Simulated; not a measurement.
Gas-phase electronic energies from the program, PBE0-D4/def2-TZVP geometries. CBS: MP2 limit from def2 TZ/QZ plus the TZ coupled-cluster correction, frozen cores. This one scheme is used for every species. Functionals use def2-TZVPP. B3LYP here is the variant with VWN-RPA as its local correlation; programs differ in this. For Se outer-core shells are correlated without core-valence functions, which leaves a few kJ/mol of doubt a bond. Scalar relativity is left out up to krypton. One conformer a species, not always the lowest.

Consider the ligand exchange at a B–C bond: `CB(N)C=[Se]` + NH₃ → `CB(N)N` + `C=[Se]`.

Is it downhill or uphill in electronic energy at CCSD(T)/CBS, and by how much? (An estimate is asked.)

Computed: Downhill: ΔE = -0.63 eV.

What do these levels give: PBE-D4, PBE0-D4, B3LYP-D4, ωB97X-V, ωB97M-V, B3LYP, MP2/def2-TZVPP, SCS-MP2/def2-TZVPP, CCSD(T)/def2-TZVPP, MP2/def2-QZVPP, HF/CBS(def2), MP2/CBS(def2)? (Best estimate.)

Computed: PBE-D4 -0.58, PBE0-D4 -0.63, B3LYP-D4 -0.65, ωB97X-V -0.69, ωB97M-V -0.69, B3LYP -0.72, MP2/def2-TZVPP -0.61, SCS-MP2/def2-TZVPP -0.64, CCSD(T)/def2-TZVPP -0.64, MP2/def2-QZVPP -0.61, HF/CBS(def2) -0.84, MP2/CBS(def2) -0.61 eV.

Largest T1 diagnostic among the species: 0.015.

The D4 term adds +0.07 eV with B3LYP and +0.04 eV with PBE0; it sums over pairs of atoms, weighted by their polarisabilities, and B3LYP, whose exchange is more repulsive, gets the larger term. From PBE to PBE0 (25 % exact exchange), in def2-TZVPP and without D4, ΔE moves by −0.05 eV.

Wall-clock times of runs on species here (4 to 11 atoms): PBE0-D4/def2-TZVPP single point (4 runs), 0.46 to 3.4 s each; B3LYP-D4/def2-TZVPP single point (4 runs), 0.7 to 5.5 s each; PBE0-D4/def2-TZVP vibrational analysis (3 runs), 7.5 s to 2.3 min each; MP2/def2-QZVPP single point (2 runs), 22 to 44 s each. They ran on 2 to 4 threads of various AMD EPYC and Arm Neoverse processors (where recorded). Some hosts were shared with other jobs. The program was a development build.
